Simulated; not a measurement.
Values are calculated unless marked as measured or tabulated.
The francium ion Fr2+ inside a hard spherical wall (all orbitals vanish at R), configuration held at [Hg] 6p5 and not refilled when levels cross. Code: a radial shooting solver on a logarithmic mesh with Libxc functionals. Model: scalar-relativistic Kohn-Sham, PBE, spin-polarised, spherical densities, finite nucleus; open shells are filled with parallel spins first (spin-orbit coupling, left out, can overturn this in heavy ions); Fermi nuclear charge, rms radius 5.6951 fm. Eigenvalues in eV for spin up, with the zero of energy where the potential of the charges vanishes at infinity; a dash marks a level that is unbound or too diffuse for the functional's potential to be trusted. A positive occupied level is held by the wall or, in an anion where self-interaction has pushed it up, behind a barrier. The pressure on the wall is -dE/dV.

R (bohr) = free: E (hartree) -24247.4488; kinetic (hartree) 27891.370; e(5p) -159.76; e(5d) -73.786; e(6s) -44.126; e(6p) -27.160; e(7s, empty) -12.265; e(6d, empty) -11.410; pressure (GPa) 0
R (bohr) = 20: E (hartree) -24247.4488; kinetic (hartree) 27891.370; e(5p) -159.76; e(5d) -73.786; e(6s) -44.126; e(6p) -27.160; e(7s, empty) -12.265; e(6d, empty) -11.410; pressure (GPa) < 0.0001
R (bohr) = 15: E (hartree) -24247.4488; kinetic (hartree) 27891.370; e(5p) -159.76; e(5d) -73.786; e(6s) -44.126; e(6p) -27.160; e(7s, empty) -12.264; e(6d, empty) -11.410; pressure (GPa) < 0.0001
R (bohr) = 10: E (hartree) -24247.4488; kinetic (hartree) 27891.370; e(5p) -159.76; e(5d) -73.786; e(6s) -44.126; e(6p) -27.160; e(7s, empty) -12.256; e(6d, empty) -11.407; pressure (GPa) < 0.0001
R (bohr) = 6: E (hartree) -24247.4462; kinetic (hartree) 27891.403; e(5p) -159.67; e(5d) -73.697; e(6s) -44.053; e(6p) -27.085; e(7s, empty) -10.739; e(6d, empty) -10.804; pressure (GPa) 0.388
R (bohr) = 4: E (hartree) -24247.2423; kinetic (hartree) 27892.927; e(5p) -156.91; e(5d) -71.053; e(6s) -41.913; e(6p) -24.453; e(7s, empty) 3.864; e(6d, empty) -4.164; pressure (GPa) 63.3
R (bohr) = 3.5: E (hartree) -24246.8591; kinetic (hartree) 27895.213; e(5p) -153.84; e(5d) -68.153; e(6s) -39.353; e(6p) -20.966; e(7s, empty) 17.846; e(6d, empty) 2.547; pressure (GPa) 236
R (bohr) = 2: E (hartree) -24230.0028; kinetic (hartree) 27966.944; e(5p) -109.89; e(5d) -25.484; e(6s) 25.696; e(6p) 65.824; e(7s, empty) 248.46; e(6d, empty) 126.02; pressure (GPa) 26500

Cost: 8 timed runs behind this took 0.36 to 0.4 s of wall time each (median 0.39 s), on one thread (processor not recorded).
